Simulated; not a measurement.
Reaction (redistribution): `CCB(C)F` + `B[SiH2]C=N` → `BB(C)CC` + `N=C[SiH2]F`

Program: an electronic-structure code. Geometries: PBE0-D4/def2-TZVP. ΔE: electronic, gas phase. CBS: MP2 limit from def2 TZ/QZ plus the TZ coupled-cluster correction, frozen cores. Functionals use def2-TZVPP. Each species was taken in one conformer, which may not be the lowest.

| species | PBE0-D4 energy (Eh) |
| --- | --- |
| `CCB(C)F` | -243.72652 |
| `B[SiH2]C=N` | -410.51703 |
| `BB(C)CC` | -169.84099 |
| `N=C[SiH2]F` | -484.39439 |

(1) Work out ΔE.

Largest T1 diagnostic among the species: 0.014.

Answers

(1) ΔE = (-169.84099) + (-484.39439) − (-243.72652) − (-410.51703) = 0.00817 Eh = +5.1 kcal/mol. CCSD(T)/CBS gives +3.2 kcal/mol.

Wall times of runs on species here: PBE0-D4/def2-TZVP vibrational analysis (3 runs), 1.8 to 2.1 min each. They ran on 2 to 4 threads of various Arm Neoverse and Intel Xeon processors. Shared hosts; development build.
